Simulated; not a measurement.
Ligand exchange: GeH2(CH3)Br + Sn(CH3)3Cl → GeH2(CH3)Cl + Sn(CH3)3Br

Species: GeH2(CH3)Br, singlet; Sn(CH3)3Cl (trimethyltin chloride), singlet; GeH2(CH3)Cl, singlet; Sn(CH3)3Br (trimethyltin bromide), singlet. The partners trade Br for Cl: Ge–Br and Sn–Cl bonds give way to Ge–Cl and Sn–Br.

Shapes, held fixed at every level: PBE0-D4/def2-TZVP. Programs: an electronic-structure code. The zero-point and thermal change to 298 K, harmonic and unscaled (PBE0-D4/def2-TZVP), is +0.3 kJ/mol.

| level | kind | ΔH(298 K) (kJ/mol) | less CCSD(T)/def2-TZVPP |
| --- | --- | --- | --- |
| HF/def2-SVP | Hartree–Fock | -4.3 | +0.3 |
| BHLYP-D4/def2-TZVPP | global hybrid | -5.3 | -0.7 |
| PBE0-D4/def2-TZVPP | global hybrid | -4.5 | +0.1 |
| r2SCAN0-D4/def2-TZVPP | global hybrid | -4.9 | -0.3 |
| MP2/def2-SVP | perturbation theory | -6.9 | -2.3 |
| CCSD(T)/def2-SVP | coupled cluster or CI | -6.3 | -1.7 |
| CCSD(T)/def2-TZVPP | coupled cluster or CI | -4.6 | 0.0 |

The highest level, CCSD(T)/def2-TZVPP, gives ΔH(298 K) = -4.6 kJ/mol; the levels span -6.9 to -4.3. The column of differences is taken from that level and isn't an error. No measured value is set beside it here. For atoms past krypton def2 sets carry core potentials with scalar relativity. Relativity is left out for Br, Ge. Outer-core shells of Br, Ge, Sn are correlated, in sets that cover them unevenly.

Run times: 24 timed runs behind this (inputs of 8 to 14 atoms) took 2.3 s to 3 min of wall time each (median 8.8 s), on 2 to 4 threads of AMD EPYC 7R13 or Arm Neoverse V2 (where recorded), plus one NVIDIA H100 GPU for 12 of the runs. Some hosts and some GPUs were shared with other jobs. The program was a development build.
